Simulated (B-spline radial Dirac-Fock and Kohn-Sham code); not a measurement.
## 5d5/2 photoionisation of Es⁴⁺ near threshold

System: einsteinium as Es⁴⁺, [Rn] 5f9. The computed 5d5/2 threshold is 188.7 eV; without correlation, outer thresholds are uncertain by 1 to 2 eV. With an open shell the threshold is an average over the terms of the final ion.

The computed values come from a radial atomic solver: independent-particle photoionisation in a Dirac-Hartree-Slater potential with a Latter tail, all multipoles, thresholds from Dirac-Fock ΔSCF. Interchannel coupling and autoionising resonances are not included, so magnitudes near threshold are approximate.

```
kinetic energy (eV)  σ (Mb)      β
                1.5   0.903   0.54
                1.9   0.896   0.60
                2.3   0.887   0.66
                2.9   0.876   0.73
                3.7   0.862   0.81
                4.6   0.844   0.89
                5.7   0.823   0.98
                7.2   0.797   1.08
                9.0   0.766   1.18
               11.2   0.731   1.28
               14.0   0.688   1.38
               17.5   0.629   1.48
               21.9   0.565   1.55
               27.4   0.502   1.59
               34.2   0.435   1.58
               42.8   0.368   1.49
               53.5   0.306   1.29
               66.9   0.251   0.94
               83.7   0.208   0.44
              104.7   0.179  -0.12
              130.9   0.164  -0.55
              163.6   0.161  -0.72
              204.6   0.163  -0.62
              255.8   0.166  -0.38
              319.9   0.166  -0.08
              400.0   0.161   0.22
```

The cross section has a minimum of 0.16 Mb near 164 eV kinetic energy, a Cooper minimum, where a dipole matrix element changes sign; it needs a radial node in the bound orbital. It is largest at the lowest energy, 0.903 Mb. β ranges from -0.72 (at 163.6 eV) to 1.59.
